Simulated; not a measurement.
Starting geometry of a relaxation: [SnF4]+ (intended: bonds F1–Sn2, Sn2–F3, Sn2–F4, Sn2–F5), every atom displaced at random, sigma 0.30 A.

```xyz
5

F     -0.7610    -1.1504    -0.9781
Sn     0.1217    -0.0751     0.4094
F     -0.8665     1.2089     0.3539
F      0.2238    -0.3447     1.7688
F      1.2822     0.3613    -1.5539
```
Charge +1, spin multiplicity 2.

The numbers are results of PBE0/def2-TZVP with def2 ECPs, unrestricted as run, not measurements.

After 10 energy evaluations the energy has fallen by 1028.3 kJ/mol and the intended bonds are there. The end point (C2v): minimum.

Final geometry:
```xyz
5

F     -0.5006    -1.1566    -1.1254
Sn    -0.0795     0.1418     0.2989
F     -1.1571     1.6279     0.2667
F      0.6044    -0.6395     1.8130
F      1.1331     0.0264    -1.2531
```

At the end point <S²> = 0.76. Spin–orbit coupling is left out, which matters for heavy atoms. Bonds are judged by distance (1.2 times the sum of covalent radii, 1.32 for bridging hydrogen, 1.5 where pieces are held stiffly; atoms across a flat four-ring of two O, N, S or halogen bridges, and doubly bridged s-block atoms, are not joined).
